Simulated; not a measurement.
Consider the formal exchange of groups at the Si–N bond: `C=N[SiH2][GeH3]` + `N=[C](O)[AlH2]` → `[AlH2][SiH2][GeH3]` + `C=NC(=N)O`.

Calculated with an electronic-structure code (gas phase, PBE0-D4/def2-TZVP geometries, no zero-point term in ΔE). CCSD(T)/CBS adds triple-zeta CCSD(T) − MP2 to the extrapolated MP2 energy (def2 sets, frozen cores). DFT in def2-TZVPP. B3LYP here is the variant with VWN-RPA as its local correlation; programs differ in this. For Ge outer-core shells are correlated without core-valence functions, which leaves a few kJ/mol of doubt a bond. Scalar relativity is left out up to krypton. One conformer a species, not always the lowest.

```csv
level,ΔE (kJ/mol)
PBE-D4,16.7
PBE0-D4,14.2
B3LYP-D4,35.4
ωB97M-V,39.0
B3LYP,34.8
HF/def2-TZVPP,33.4
CCSD/def2-TZVPP,31.0
SCS-MP2/def2-QZVPP,46.1
```

**Question.** What does CCSD(T)/CBS give? (An estimate is asked.)

**Answer.** Computed: +34.8 kJ/mol. The listed levels differ from it by -18.1, -20.6, 0.6, 4.2, 0.0, -1.4, -3.8, 11.3 kJ/mol.

Largest T1 diagnostic among the species: 0.015.

CCSD(T)/CBS has its own doubt, a few kJ/mol and more with outer-core shells, so smaller differences from it don't rank the levels.

Wall-clock times of runs on species here (8 to 11 atoms): PBE-D4/def2-TZVPP single point (4 runs), 2.5 to 3.3 s each on 2 to 4 threads; PBE0-D4/def2-TZVP vibrational analysis (3 runs), 99 s to 2.7 min each on 2 threads. They ran on Arm Neoverse V1 or Arm Neoverse V2. The hosts were shared, so the times are rough. The program was a development build.
